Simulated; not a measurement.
Calculated with an electronic-structure code (gas phase, PBE0-D4/def2-TZVP geometries, no zero-point term in ΔE). CCSD(T)/CBS is the MP2 limit (def2-TZVPP, def2-QZVPP) plus CCSD(T) − MP2 in def2-TZVPP, frozen cores. This one scheme is used for every species. DFT in def2-TZVPP. HSE06 is defined as in plane-wave codes. For Ga outer-core shells are correlated without core-valence functions, which leaves a few kJ/mol of doubt a bond. Scalar relativity is left out up to krypton. Each species was taken in one conformer, which may not be the lowest.

`FC[B](Cl)[GaH2]` + `OBF` → `FBOCF` + `Cl[BH][GaH2]`  (substitution at a C–B bond)

| level | ΔE (kcal/mol) | difference from CCSD(T)/CBS |
| --- | --- | --- |
| B97M-V | 16.8 | 0.1 |
| HSE06-D4 | 16.8 | 0.1 |
| BHLYP-D4 | 15.8 | -0.9 |
| CAM-B3LYP-D4 | 15.8 | -0.9 |
| ωB97X-V | 15.4 | -1.3 |
| PBE-QIDH | 16.2 | -0.5 |
| revPBE | 16.2 | -0.5 |
| r2SCAN | 16.3 | -0.4 |
| HSE06 | 16.2 | -0.5 |
| BHLYP | 14.7 | -2.0 |
| RPA@PBE/def2-TZVPP | 14.1 | -2.6 |
| CCSD/def2-SVP | 15.0 | -1.7 |
| MP2/def2-TZVPP | 16.9 | 0.2 |
| CCSD(T)/def2-TZVPP | 15.7 | -1.0 |
| HF/def2-QZVPP | 12.0 | -4.7 |
| SCS-MP2/def2-QZVPP | 16.0 | -0.7 |
| CCSD(T)/CBS | 16.7 | 0 |

Largest T1 diagnostic among the species: 0.014.

Leaving LDA and LC-ωPBE aside and taking each functional with its dispersion term where it has one, the values, not all of them listed here, spread over 1.8 kcal/mol, from ωB97X-V to revPBE-D4. In def2-TZVPP, CCSD(T) changes the Hartree–Fock value by +3.4 kcal/mol (the triples alone add +0.2 kcal/mol) and MP2 changes it by +4.6 kcal/mol.

CCSD(T)/CBS has its own doubt, a few kJ/mol and more with outer-core shells, so smaller differences from it don't rank the levels.

Wall-clock times of runs on species here (5 to 9 atoms): HSE06-D4/def2-TZVPP single point, 2.4 s on 2 threads; LC-wPBE/def2-TZVPP single point (3 runs), 2.3 to 5.5 s each on 2 to 4 threads; B97M-V/def2-TZVPP single point (4 runs), 4.5 to 17 s each on 2 to 4 threads; PBE0-D4/def2-TZVP vibrational analysis (4 runs), 33 s to 5.1 min each on 2 to 4 threads. They ran on various Arm Neoverse and Intel Xeon processors (where recorded). Some hosts were shared, so the times are rough. The program was a development build.
